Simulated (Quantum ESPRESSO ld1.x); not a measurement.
The aim is the curium ion Cm3+ in [Rn] 5f7. What will ld1.x (Quantum ESPRESSO 7.5) do with this input?

```
 &input
    zed=96.0,
    iswitch=1,
    rel=1,
    lsd=1,
    dft='B3LPY',
    config='[Rn] 5f7',
    prefix='ld1',
    max_out_wfc=37,
    file_charge='ld1.rho',
 /
```

Answer. Silently wrong. The misspelt name is read as B3LYP (index line 7 12 9 7), and as for B3LYP no exact exchange is computed, so the numbers are not those of the hybrid.

Output (excerpt):

```
     Program LD1 v.7.5 starts

     --------------------------- All-electron run ----------------------------

     scalar relativistic calculation

     atomic number is 96.00
     dft =B3LPY   lsd =1 sic =0 latt =0  beta=0.20 tr2=1.0E-14
     Exchange-correlation= B3LPY
                           (   7  12   9   7   0   0   0)
     EXX-fraction              =        0.20
     mesh =2147 r(mesh) =  99.84828 a.u. xmin = -8.00 dx = 0.00800
     1 Ry =  13.60569312 eV, c = 137.03599908

     n l     nl                  e(Ry)          e(Ha)          e(eV)
     1 0     1S 1( 1.00)     -9482.8051     -4741.4026   -129020.1362
     2 0     2S 1( 1.00)     -1804.1000      -902.0500    -24546.0309
     2 1     2P 1( 3.00)     -1473.6943      -736.8471    -20050.6320
     3 0     3S 1( 1.00)      -463.2209      -231.6104     -6302.4410
     3 1     3P 1( 3.00)      -372.5279      -186.2639     -5068.5000
     4 0     4S 1( 1.00)      -122.4363       -61.2182     -1665.8309
     4 1     4P 1( 3.00)       -92.8907       -46.4453     -1263.8421
     3 2     3D 1( 5.00)      -299.4495      -149.7247     -4074.2175
     5 0     5S 1( 1.00)       -29.3339       -14.6670      -399.1081
     5 1     5P 1( 3.00)       -20.0329       -10.0165      -272.5619
     4 2     4D 1( 5.00)       -65.1075       -32.5538      -885.8332
     6 0     6S 1( 1.00)        -5.9915        -2.9957       -81.5184
     5 2     5D 1( 5.00)       -10.7632        -5.3816      -146.4412
     4 3     4F 1( 7.00)       -36.3148       -18.1574      -494.0879
     6 1     6P 1( 3.00)        -3.7258        -1.8629       -50.6917
     5 3     5F 1( 7.00)        -2.3649        -1.1825       -32.1762
     1 0     1S 2( 1.00)     -9482.8052     -4741.4026   -129020.1378
     2 0     2S 2( 1.00)     -1804.0982      -902.0491    -24546.0065
     2 1     2P 2( 3.00)     -1473.6925      -736.8462    -20050.6073
     3 0     3S 2( 1.00)      -463.1600      -231.5800     -6301.6135
     3 1     3P 2( 3.00)      -372.4637      -186.2318     -5067.6265
     4 0     4S 2( 1.00)      -122.3966       -61.1983     -1665.2902
     4 1     4P 2( 3.00)       -92.8582       -46.4291     -1263.4007
     3 2     3D 2( 5.00)      -299.3991      -149.6995     -4073.5320
     5 0     5S 2( 1.00)       -29.1529       -14.5764      -396.6450
     5 1     5P 2( 3.00)       -19.7983        -9.8991      -269.3695
     4 2     4D 2( 5.00)       -65.0718       -32.5359      -885.3470
     6 0     6S 2( 1.00)        -5.7413        -2.8707       -78.1150
     5 2     5D 2( 5.00)       -10.4844        -5.2422      -142.6481
     4 3     4F 2( 7.00)       -36.2572       -18.1286      -493.3045
     6 1     6P 2( 3.00)        -3.5494        -1.7747       -48.2924
     5 3     5F 2( 0.00)        -2.0966        -1.0483       -28.5251

     final scf error:  5.5E-15 reached in  33 iterations

     Etot =  -62411.365765 Ry,  -31205.682882 Ha, -849149.889981 eV
     Total magnetization:    7.00 Bohr mag.

     Ekin =   75035.213461 Ry,   37517.606731 Ha, 1020906.087769 eV
     Encl = -159365.388644 Ry,  -79682.694322 Ha,-2168276.572321 eV
     Eh   =   22900.446755 Ry,   11450.223378 Ha,  311576.450932 eV
     Exc  =    -981.637337 Ry,    -490.818668 Ha,  -13355.856360 eV
```

Run on one thread of a shared host, so times are rough (Intel(R) Xeon(R) Processor @ 2.60GHz): 1.2 s of CPU time, 1.2 s wall, 33 iterations on 2147 mesh points, peak memory 30 MiB.
